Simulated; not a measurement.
One change: `C/N=C\[Se]C` becomes `C/N=C\[SiH3]`.

PBE0-D4/def2-TZVP geometries, multiplicity 1. Each molecule was computed in one conformer, which needn't be the lowest.

Scalar relativity is left out up to krypton. Spin–orbit coupling is left out; it splits and shifts lone-pair levels of the heavy atoms by tenths of an eV.

| property | `C/N=C\[Se]C` |
| --- | --- |
| HOMO–LUMO gap (PBE0/def2-TZVPP) / eV | 6.33 |
| HOMO–LUMO gap (PBE/def2-TZVPP) / eV | 4.26 |
| HOMO–LUMO gap (ωB97M-V/def2-TZVPP) / eV | 10.56 |
| LUMO energy (PBE/def2-TZVPP) / eV | -1.22 |
| HOMO energy (PBE0/def2-TZVPP) / eV | -6.55 |
| size of the dipole moment (B3LYP/def2-TZVPP) / D | 1.81 |

Task: What does the change do to each property? (An estimate is asked.)

Result: the program gave:
```tsv
property	`C/N=C\[SiH3]`	shift
HOMO–LUMO gap (PBE0/def2-TZVPP) / eV	5.96	-0.37
HOMO–LUMO gap (PBE/def2-TZVPP) / eV	3.54	-0.72
HOMO–LUMO gap (ωB97M-V/def2-TZVPP) / eV	10.37	-0.19
LUMO energy (PBE/def2-TZVPP) / eV	-2.06	-0.84
HOMO energy (PBE0/def2-TZVPP) / eV	-6.98	-0.43
size of the dipole moment (B3LYP/def2-TZVPP) / D	1.05	-0.76
```

With PBE0 the HOMO falls by 0.43 eV and the LUMO falls by 0.80 eV, so the gap narrows by about 0.37 eV. PBE moves the HOMO by -0.13 eV and ωB97M-V by -0.61 eV. Dipoles are sizes alone; their direction can turn.

B3LYP here is the variant with VWN-RPA as its local correlation; programs differ in this.

Positive LUMOs are unbound, so they and the gaps depend on the basis.

Wall times of runs on species here (11 to 12 atoms): PBE0-D4/def2-TZVPP single point (2 runs), 1.4 to 3.8 s each on 2 to 4 threads; wB97M-V/def2-TZVPP single point (2 runs), 4.8 to 17 s each on 2 to 4 threads; PBE0-D4/def2-TZVP relaxation (2 runs), 24 to 37 s each on 2 to 4 threads; PBE0-D4/def2-TZVP vibrational analysis, 3.1 min on 2 threads. They ran on AMD EPYC 9R45 or Arm Neoverse V1. The hosts were shared, and the program was a development build.
